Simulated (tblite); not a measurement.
Compound: C4H7BrSi2.
SMILES with atom numbers: `[Br:1][SiH:2]1[CH:3]=[CH:4][SiH2:5][CH:6]=[CH:7]1` (hydrogens: H8 on Si2; H9 on C3; H10 on C4; H11, H12 on Si5; H13 on C6; H14 on C7)

Computed with GFN2-xTB (tblite), gas phase: L-BFGS steps from a force-field or distance-geometry start until the largest atomic force falls under 0.01 eV/Å.

Step 31: E = -534.3823 eV
```
atom  x, y, z in Å  |  force x, y, z in eV/Å
Br1     1.6330    0.5625    2.5064    0.008   0.001  -0.050
Si2     1.5450    0.5637    0.2611    0.001   0.008  -0.016
C3      0.1120    1.6602   -0.2553   -0.005   0.004   0.014
C4     -1.1337    1.1938   -0.3135   -0.010  -0.003   0.011
Si5    -1.5891   -0.5855    0.1248    0.025  -0.021  -0.027
C6     -0.0944   -1.6350   -0.3572    0.027  -0.006   0.001
C7      1.1571   -1.1838   -0.3028    0.025   0.015   0.028
H8      2.8559    1.0539   -0.1556   -0.026  -0.011   0.010
H9      0.3205    2.6911   -0.5199    0.008   0.002   0.013
H10    -1.9322    1.8594   -0.6239    0.003   0.002   0.011
H11    -1.8378   -0.6990    1.5669    0.005   0.003  -0.014
H12    -2.7517   -1.0083   -0.6619   -0.015   0.005  -0.012
H13    -0.2691   -2.6508   -0.6956   -0.026   0.000   0.014
H14     1.9838   -1.8227   -0.5959   -0.020   0.000   0.017
```

Step 32: E = -534.3826 eV
```
atom  x, y, z in Å  |  force x, y, z in eV/Å
Br1     1.6376    0.5640    2.5039    0.010   0.002  -0.029
Si2     1.5458    0.5649    0.2606    0.013  -0.015  -0.041
C3      0.1127    1.6609   -0.2541   -0.019   0.000   0.019
C4     -1.1326    1.1938   -0.3115   -0.028  -0.013   0.010
Si5    -1.5896   -0.5856    0.1245    0.025  -0.023  -0.024
C6     -0.0939   -1.6350   -0.3548    0.018   0.000   0.001
C7      1.1576   -1.1839   -0.3017    0.022   0.012   0.030
H8      2.8555    1.0545   -0.1612   -0.026  -0.011   0.013
H9      0.3185    2.6923   -0.5169    0.020   0.016   0.007
H10    -1.9321    1.8585   -0.6214    0.005   0.008   0.012
H11    -1.8448   -0.7016    1.5660    0.008   0.006  -0.028
H12    -2.7484   -1.0070   -0.6693   -0.012   0.006  -0.005
H13    -0.2702   -2.6509   -0.6924   -0.018  -0.001   0.016
H14     1.9831   -1.8253   -0.5938   -0.018   0.013   0.018
```

Step 33: E = -534.3830 eV
```
atom  x, y, z in Å  |  force x, y, z in eV/Å
Br1     1.6423    0.5656    2.5002    0.013   0.003  -0.004
Si2     1.5467    0.5660    0.2592    0.015  -0.030  -0.055
C3      0.1132    1.6617   -0.2525   -0.031  -0.002   0.020
C4     -1.1317    1.1937   -0.3091   -0.037  -0.018   0.006
Si5    -1.5896   -0.5863    0.1235    0.015  -0.018  -0.019
C6     -0.0929   -1.6351   -0.3523    0.002   0.004   0.001
C7      1.1586   -1.1839   -0.3000    0.011   0.000   0.026
H8      2.8545    1.0550   -0.1670   -0.014  -0.007   0.010
H9      0.3166    2.6938   -0.5133    0.028   0.023   0.003
H10    -1.9319    1.8577   -0.6184    0.003   0.014   0.015
H11    -1.8516   -0.7043    1.5644    0.011   0.007  -0.041
H12    -2.7452   -1.0055   -0.6772   -0.005   0.008   0.002
H13    -0.2718   -2.6509   -0.6887   -0.004  -0.003   0.017
H14     1.9821   -1.8281   -0.5910   -0.004   0.020   0.018
```

Step 34: E = -534.3833 eV
```
atom  x, y, z in Å  |  force x, y, z in eV/Å
Br1     1.6471    0.5672    2.4963    0.015   0.004   0.016
Si2     1.5476    0.5667    0.2567    0.005  -0.029  -0.051
C3      0.1131    1.6626   -0.2505   -0.034  -0.002   0.016
C4     -1.1313    1.1934   -0.3066   -0.035  -0.013   0.000
Si5    -1.5893   -0.5872    0.1221   -0.003  -0.007  -0.013
C6     -0.0917   -1.6351   -0.3497   -0.015   0.003  -0.001
C7      1.1597   -1.1841   -0.2978   -0.005  -0.016   0.015
H8      2.8531    1.0553   -0.1727    0.006   0.000   0.003
H9      0.3151    2.6956   -0.5094    0.028   0.017   0.003
H10    -1.9317    1.8571   -0.6153   -0.005   0.019   0.017
H11    -1.8580   -0.7067    1.5619    0.012   0.006  -0.046
H12    -2.7422   -1.0037   -0.6850    0.001   0.007   0.008
H13    -0.2735   -2.6508   -0.6846    0.011  -0.009   0.018
H14     1.9812   -1.8306   -0.5876    0.017   0.020   0.016
```

**Question.** Estimate the geometry and energy of step 35. (The exact step hangs on the optimiser's Hessian estimate; all steps are aligned on step 34, rigid shifts and turns removed.)

**Answer.** E = -534.3836 eV, largest force 0.043 eV/Å
```
atom  x, y, z in Å  |  force x, y, z in eV/Å
Br1     1.6521    0.5689    2.4928    0.017   0.004   0.022
Si2     1.5484    0.5667    0.2535   -0.009  -0.013  -0.028
C3      0.1125    1.6635   -0.2483   -0.026  -0.001   0.007
C4     -1.1315    1.1930   -0.3041   -0.022   0.001  -0.008
Si5    -1.5892   -0.5883    0.1204   -0.019   0.006  -0.011
C6     -0.0909   -1.6352   -0.3472   -0.024  -0.003  -0.005
C7      1.1607   -1.1847   -0.2954   -0.020  -0.028   0.002
H8      2.8519    1.0555   -0.1781    0.026   0.006  -0.005
H9      0.3143    2.6975   -0.5056    0.020   0.000   0.007
H10    -1.9317    1.8569   -0.6119   -0.016   0.023   0.019
H11    -1.8638   -0.7090    1.5586    0.012   0.004  -0.041
H12    -2.7393   -1.0020   -0.6923    0.003   0.005   0.010
H13    -0.2749   -2.6509   -0.6804    0.023  -0.017   0.017
H14     1.9807   -1.8325   -0.5842    0.034   0.012   0.013
```

The energy changes by -0.0003 eV. The first-order estimate −F·Δx gives -0.0005 eV and the mean of the old and new forces, exact on a quadratic surface, -0.0003 eV. The step makes an angle of 77° with the force vector and moves no atom by more than 0.008 Å.

What follows is the cost of the whole relaxation. Time: 0.92 s wall. Hardware: one thread, Arm Neoverse V1 (aarch64), shared host.
